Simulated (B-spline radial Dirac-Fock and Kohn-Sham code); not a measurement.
**How the binding energies of Sg⁵⁺ add up**

System: seaborgium as Sg⁵⁺ in the configuration 1s2 2s2 2p6 3s2 3p6 3d10 4s2 4p6 4d10 4f14 5s2 5p6 5d10 5f14 6s2 6p6 6d1 (predicted ground configuration); nuclear rms radius 5.9666 fm (A = 269).

The run's input, task.json:

```json
{"items": [{
  "Z": 106,
  "q": 5,
  "cfg": [[1, 0, 2], [2, 0, 2], [2, 1, 6], [3, 0, 2], [3, 1, 6], [3, 2, 10], [4, 0, 2], [4, 1, 6], [4, 2, 10], [4, 3, 14], [5, 0, 2], [5, 1, 6], [5, 2, 10], [5, 3, 14], [6, 0, 2], [6, 1, 6], [6, 2, 1]],
  "A": 269,
  "rrms": 5.9666,
  "do": ["binding"]
}]}
```

Command: `python xray_run.py task.json out`

Model: Dirac-Fock energy differences between relaxed states, corrected for Breit and QED terms. Program: a radial atomic solver. Correlation and solid-state effects are left out. Energies are counted from the vacuum level.

All terms are in eV, carry their sign (relaxation lowers the binding energy) and add up to the binding energy; ⟨r⟩ is the mean radius of the orbital in the initial state.

```
subshell  −ε (Koopmans)  relaxation    Gaunt  retardation  self-energy  vacuum polarisation  binding energy  ⟨r⟩ (bohr)
      1s       166150.1     -120.84  -885.52        86.11      -627.01               197.69        164800.5       0.011
      2s        33141.3      -71.87  -117.64         9.80      -114.42                35.89         32883.1       0.045
   2p1/2        32122.2      -79.11  -195.10        15.59       -20.04                 7.23         31850.8       0.035
   2p3/2        24145.2      -69.19  -111.90        29.08       -10.53                -0.96         23981.7       0.048
      3s         8875.0      -41.69   -25.06         2.27       -26.74                 8.61          8792.4       0.118
   3p1/2         8401.3      -43.79   -40.53         2.51        -5.45                 1.94          8316.0       0.109
   3p3/2         6482.1      -38.33   -22.63         6.20        -3.02                -0.31          6424.0       0.131
   3d3/2         5757.2      -42.69   -17.61         1.85         1.41                -0.35          5699.8       0.112
   3d5/2         5409.5      -41.06   -12.52         2.01         0.59                -0.31          5358.2       0.118
      4s         2540.8      -20.73    -6.33         0.58        -7.50                 2.44          2509.2       0.253
   4p1/2         2315.3      -21.13   -10.27         0.59        -1.40                 0.54          2283.6       0.249
   4p3/2         1775.4      -18.22    -5.13         1.59        -0.76                -0.11          1752.8       0.289
   4d3/2         1424.8      -18.85    -3.27         0.28         0.43                -0.11          1403.3       0.281
   4d5/2         1332.3      -18.07    -1.99         0.34         0.22                -0.10          1312.7       0.293
   4f5/2          871.3      -19.52    -0.35        -0.12         0.43                -0.08           851.7       0.273
   4f7/2          845.1      -19.10     0.25        -0.10         0.34                -0.08           826.4       0.278
      5s          677.4       -8.75    -1.59         0.13        -2.08                 0.68           665.8       0.510
   5p1/2          578.9       -8.47    -2.53         0.12        -0.34                 0.14           567.8       0.523
   5p3/2          433.4       -6.71    -1.10         0.39        -0.17                -0.04           425.8       0.603
   5d3/2          288.1       -5.97    -0.51         0.04         0.13                -0.03           281.7       0.650
   5d5/2          266.3       -5.50    -0.22         0.05         0.08                -0.03           260.7       0.677
   5f5/2          97.63       -3.83     0.15        -0.04         0.09                -0.02           93.97       0.838
   5f7/2          93.71       -3.60     0.23        -0.04         0.07                -0.02           90.36       0.860
      6s          159.5       -1.66    -0.32         0.02        -0.47                 0.16           157.2       1.088
   6p1/2          124.4       -1.46    -0.46         0.01        -0.07                 0.03           122.5       1.170
   6p3/2          95.70       -0.85    -0.16         0.07        -0.02                -0.01           94.72       1.390
      6d          57.36       -0.29    -0.01         0.00         0.02                -0.01           57.06       1.849
```

For the deepest level, K (1s), the Breit terms make up -0.485 % of the binding energy, QED -0.261 % and orbital relaxation -0.073 %.

Spin-orbit splittings: 2p 7869.1 eV, 3p 1892.0 eV, 3d 341.6 eV, 4p 530.8 eV, 4d 90.59 eV, 4f 25.29 eV, 5p 142.1 eV, 5d 21.02 eV.

Going to the tabulated ground configuration of the next ion removes an electron from P4,5 (6d), computed at 57.06 eV. NIST lists 59.3 ± 0.5 eV as the ionisation energy of this species (semi-empirical), +2.24 eV from the computed value. Where a p, d or f shell is open in either ion the computed value averages over both j values and all terms, while the table refers to the lowest levels; that difference holds spin-orbit splitting (largest in heavy or highly charged ions), term energies where several electrons share open shells, and correlation, and it can reach 10 % or more.
